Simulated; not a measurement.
Consider the substitution at a C–O bond: `C=C(O)[SiH3]` + H–F → `C=C(F)[SiH3]` + H₂O.

Calculated with an electronic-structure code (gas phase, PBE0-D4/def2-TZVP geometries, no zero-point term in ΔE). CCSD(T)/CBS is the MP2 limit (def2-TZVPP, def2-QZVPP) plus CCSD(T) − MP2 in def2-TZVPP, frozen cores. This one scheme is used for every species. Functionals use def2-TZVPP. B3LYP here is the variant with VWN-RPA as its local correlation; programs differ in this. One conformer a species, not always the lowest.

```json
{"level": "LDA (SPW92)", "ΔE (kcal/mol)": "2.9", "difference from CCSD(T)/CBS": "1.2"}
{"level": "B3LYP-D4", "ΔE (kcal/mol)": "0.8", "difference from CCSD(T)/CBS": "-0.9"}
{"level": "PBE-QIDH", "ΔE (kcal/mol)": "2.3", "difference from CCSD(T)/CBS": "0.6"}
{"level": "CAM-B3LYP", "ΔE (kcal/mol)": "-0.2", "difference from CCSD(T)/CBS": "-1.9"}
{"level": "LC-ωPBE", "ΔE (kcal/mol)": "0.8", "difference from CCSD(T)/CBS": "-0.9"}
{"level": "HF/def2-TZVPP", "ΔE (kcal/mol)": "-1.2", "difference from CCSD(T)/CBS": "-2.9"}
{"level": "MP2/def2-TZVPP", "ΔE (kcal/mol)": "3.0", "difference from CCSD(T)/CBS": "1.3"}
{"level": "HF/def2-QZVPP", "ΔE (kcal/mol)": "-1.2", "difference from CCSD(T)/CBS": "-2.9"}
{"level": "MP2/def2-QZVPP", "ΔE (kcal/mol)": "3.0", "difference from CCSD(T)/CBS": "1.3"}
{"level": "SCS-MP2/def2-QZVPP", "ΔE (kcal/mol)": "1.8", "difference from CCSD(T)/CBS": "0.1"}
{"level": "CCSD(T)/CBS", "ΔE (kcal/mol)": "1.7", "difference from CCSD(T)/CBS": "0"}
```

Question: What do rigid-rotor, harmonic-oscillator terms from PBE0-D4/def2-TZVP frequencies (298.15 K, 1 bar) make of the CCSD(T)/CBS value? (Estimate.)

Answer: Computed: ΔZPE = -0.1 kcal/mol, ΔH = +1.6 kcal/mol, ΔS = 0 J/(mol·K), ΔG = +1.6 kcal/mol. Modes under 50 cm⁻¹ make the entropy rough.

Largest T1 diagnostic among the species: 0.013.

In def2-TZVPP, CCSD(T) changes the Hartree–Fock value by +2.8 kcal/mol (the triples alone add +0.5 kcal/mol) and MP2 changes it by +4.1 kcal/mol. The D4 term adds +0.9 kcal/mol with B3LYP and +0.5 kcal/mol with PBE0; it sums over pairs of atoms, weighted by their polarisabilities, and B3LYP, whose exchange is more repulsive, gets the larger term.

CCSD(T)/CBS has its own doubt, a few kJ/mol and more with outer-core shells, so smaller differences from it don't rank the levels.

Wall-clock times of runs on species here (2 to 10 atoms): CCSD(T)/def2-QZVPP single point (2 runs), 0.75 to 1.4 s each; PBE0-D4/def2-TZVPP single point (4 runs), 0.15 to 2.8 s each; LC-wPBE/def2-TZVPP single point (2 runs), 2.1 to 2.6 s each; PBE0-D4/def2-TZVP relaxation (4 runs), 0.76 to 52 s each; CCSD(T)/def2-TZVPP single point (4 runs), 0.25 to 84 s each; PBE0-D4/def2-TZVP vibrational analysis (4 runs), 0.8 s to 2.1 min each. They ran on 2 threads of Arm Neoverse V2 (where recorded). Some hosts were shared with other jobs. The program was a development build.
